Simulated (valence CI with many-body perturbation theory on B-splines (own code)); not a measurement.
Missing levels of Pa76+

Level of theory: valence CI with perturbative core correlation (CI+MBPT): five valence electrons over a frozen Dirac-Fock core [Ne], a basis of 9 s, 9 p, 8 d, 6 f, 3 g, 1 h functions for each j, with the one-electron correlation potential Σ1 (screened to all orders), the two-electron term Σ2, the three-electron term Σ3, Breit, model QED; selected single and double excitations, second order for the rest (own B-spline code, finite nucleus).

The last digits are not significant, and no measured levels were compared; by estimate large intervals hold to a few tenths of a per cent, small ones and those within an open d or f shell to about a per cent. Among the levels kept, up to 620 cm⁻¹ of a level comes from second order outside the variational space, and about a tenth of that is noise between levels of different J, which matters for small intervals.

```tsv
Level	E (× 10³ cm⁻¹)
(3s^2 3p1/2^2 3p3/2) J=3/2	0.00
(3s^2 3p1/2^2 3d3/2) J=3/2	2422.5
(3s^2 3p1/2^2 3d5/2) J=5/2	4275.2
(3s^2 3p1/2 3p3/2^2) J=3/2	?
(3s^2 3p1/2 3p3/2^2) J=5/2	7876.6
(3s^2 3p1/2 3p3/2^2) J=1/2	8041.4
(3s 3p1/2^2 3p3/2^2) J=5/2	9752.7
(3s 3p1/2^2 3p3/2^2) J=3/2	10013
(3s 3p1/2^2 3p3/2^2) J=1/2	10073
(3s^2 3p1/2 3p3/2 3d3/2) J=5/2 [a]	10145
(3s^2 3p1/2 3p3/2 3d3/2) J=1/2 [a]	?
(3s^2 3p1/2 3p3/2 3d3/2) J=3/2 [a]	10203
(3s^2 3p1/2 3p3/2 3d3/2) J=7/2	10268
(3s^2 3p1/2 3p3/2 3d3/2) J=5/2 [b]	10601
(3s^2 3p1/2 3p3/2 3d3/2) J=1/2 [b]	10739
(3s^2 3p1/2 3p3/2 3d3/2) J=3/2 [b]	?
(3s^2 3p1/2 3p3/2 3d5/2) J=7/2 [a]	?
(3s^2 3p1/2 3p3/2 3d5/2) J=9/2	?
(3s^2 3p1/2 3p3/2 3d5/2) J=3/2 [a]	?
(3s^2 3p1/2 3p3/2 3d5/2) J=5/2 [a]	12033
```

Levels are named by their leading jj configuration (3d3/2^4 stands for four electrons in 3d with j = 3/2), which in mixed levels can hold well under half, so a name can repeat and another be missing. Letters in brackets count levels of one name in rising energy.

**Question.** The levels stand in rising order. What does the calculation give for the missing energies?

**Answer.** (3s^2 3p1/2 3p3/2^2) J=3/2 7760.9; (3s^2 3p1/2 3p3/2 3d3/2) J=1/2 [a] 10188; (3s^2 3p1/2 3p3/2 3d3/2) J=3/2 [b] 10772; (3s^2 3p1/2 3p3/2 3d5/2) J=7/2 [a] 11852; (3s^2 3p1/2 3p3/2 3d5/2) J=9/2 11981; (3s^2 3p1/2 3p3/2 3d5/2) J=3/2 [a] 11997.

Time and hardware: the run behind this took 2.9 min of wall time on one thread of Arm Neoverse V1. The host was shared with other jobs, which can slow a run.
